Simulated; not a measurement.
Reactions of CH$_{7}$FOSi$_{2}$, SMILES `FC([SiH3])O[SiH3]`.

Computed with an electronic-structure code on PBE0-D4/def2-TZVP structures; ΔE is electronic, products minus reactants. CCSD(T)/CBS adds triple-zeta CCSD(T) − MP2 to the extrapolated MP2 energy (def2 sets, frozen cores). This one scheme is used for every species, atoms too. DFT in def2-TZVPP. Open shells (•) are unrestricted, without spin–orbit coupling. Spin–orbit coupling would lower the free atoms: a little for C, F, O, Si. One conformer a species, not always the lowest.

```
                                                                 reaction  ωB97M-V (kJ/mol)  HF/CBS(def2) (kJ/mol)  r2SCAN-D4 (kJ/mol)  CCSD(T)/CBS(def2) (kJ/mol)
                    `FC([SiH3])O[SiH3]` + H₂S → `[SiH3]OC([SiH3])S` + H–F               -18                      9                 -18                         -31
              `FC([SiH3])O[SiH3]` + `N#CO` → `N#COC(F)[SiH3]` + `O[SiH3]`                 6                      3                   5                           3
            `FC([SiH3])O[SiH3]` + `C=NCS` → `C=NCS[SiH3]` + `OC(F)[SiH3]`                23                     45                  19                          23
                    `FC([SiH3])O[SiH3]` + H₂O → `OC([SiH3])O[SiH3]` + H–F                 1                     11                   2                          -3
                           `FC([SiH3])O[SiH3]` → `OC(F)[SiH3]` + `[SiH2]`               312                    315                 335                         318
                             `FC([SiH3])O[SiH3]` → `FCO[SiH3]` + `[SiH2]`               203                    181                 226                         206
`FC([SiH3])O[SiH3]` + `CN[SiH2]Cl` → `CN([SiH3])[SiH2]Cl` + `OC(F)[SiH3]`                31                     46                  32                          30
      `FC([SiH3])O[SiH3]` + `NC(O)(F)F` → `OC(F)(F)N[SiH3]` + `FCO[SiH3]`               -76                    -89                 -75                         -77
                        `FC([SiH3])O[SiH3]` → C• + F• + 7 H• + O• + 2 Si•              4037                   2962                4025                        4034
                                  `FC([SiH3])O[SiH3]` → `C[SiH2]O[SiH2]F`              -433                   -456                -435                        -447
```

Largest T1 diagnostic: 0.014, for `N#CO`.

Wall-clock times of runs on species here (2 to 13 atoms): PBE0-D4/def2-TZVPP single point (19 runs), 0.15 to 6 s each; r2SCAN-D4/def2-TZVPP single point (19 runs), 0.45 to 9.5 s each; B97M-V/def2-TZVPP single point (14 runs), 0.45 to 17 s each; PBE0-D4/def2-TZVP relaxation (19 runs), 0.6 s to 4 min each; PBE0-D4/def2-TZVP vibrational analysis (14 runs), 0.8 s to 4.7 min each; CCSD(T)/def2-TZVPP single point (19 runs), 0.25 s to 6.1 min each. They ran on 2 to 4 threads of various AMD EPYC, Arm Neoverse and Intel Xeon processors (where recorded). Some hosts were shared with other jobs. The program was a development build.
